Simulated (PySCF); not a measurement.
# `N#CC[C@H]1C=C1F`, C₅H₄FN

Geometry:
```tsv
atom	x (Å)	y (Å)	z (Å)
N1	2.395	1.868	0.317
C2	1.791	0.938	0.044
C3	1.011	-0.230	-0.285
C4	-0.297	-0.234	0.501
C5	-1.516	0.512	-0.033
C6	-1.538	-0.782	-0.101
F7	-2.148	-1.895	-0.445
H8	1.601	-1.120	-0.045
H9	0.809	-0.222	-1.360
H10	-0.147	-0.297	1.576
H11	-1.956	1.463	-0.197
```

The calculation used PySCF 2.14.0, GIAO PW91/cc-pVDZ magnetisability, rotational g tensor and spin-rotation constants, non-relativistic, gas phase. Geometry: GFN2-xTB.

**Question.** What are the magnetisability and the molar susceptibility?

**Answer.** Isotropic -876 × 10⁻³⁰ J/T², or -52.8 × 10⁻⁶ cm³/mol; principal values -943, -891, -795 × 10⁻³⁰ J/T², anisotropy 130 × 10⁻³⁰ J/T² (root of half the summed squared differences of the principal values). The susceptibility is in cgs units.

**Question.** Split it along the inertial axes a, b, c into diamagnetic and paramagnetic parts about the centre of mass, with the quadrupole moment.

**Answer.** 
| axis | χ (10⁻⁶ cm³/mol) | diamagnetic (10⁻⁶ cm³/mol) | paramagnetic (10⁻⁶ cm³/mol) | summed x² of all electrons (Å²) | quadrupole Θ (D Å) |
| --- | --- | --- | --- | --- | --- |
| a | -54.6 | -199.3 | 144.6 | 201.9 | -17.94 |
| b | -50.6 | -918.9 | 868.3 | 32.3 | +10.52 |
| c | -53.1 | -993.9 | 940.8 | 14.7 | +7.42 |

Anisotropies 2χaa − χbb − χcc = -5.5 and 2χbb − χaa − χcc = +6.4 × 10⁻⁶ cm³/mol. Θ is traceless in Buckingham's convention.

**Question.** And the rotational g tensor?

**Answer.** 
```
axis  rotational constant (GHz)        g  nuclear part  electronic part
   a                    10.0857  -0.0488        0.6366          -0.6854
   b                     1.2763  -0.0186        0.5020          -0.5206
   c                     1.1811  -0.0149        0.5072          -0.5220
```
Asymmetric top; isotopes 12C, 19F, 1H, 14N; no vibrational averaging.

Cost: the PySCF run behind this (11 atoms in its input) took 16 s on one thread of Arm Neoverse V1, with a peak memory of 0.47 GiB. The host was shared with other jobs, which can slow a run.
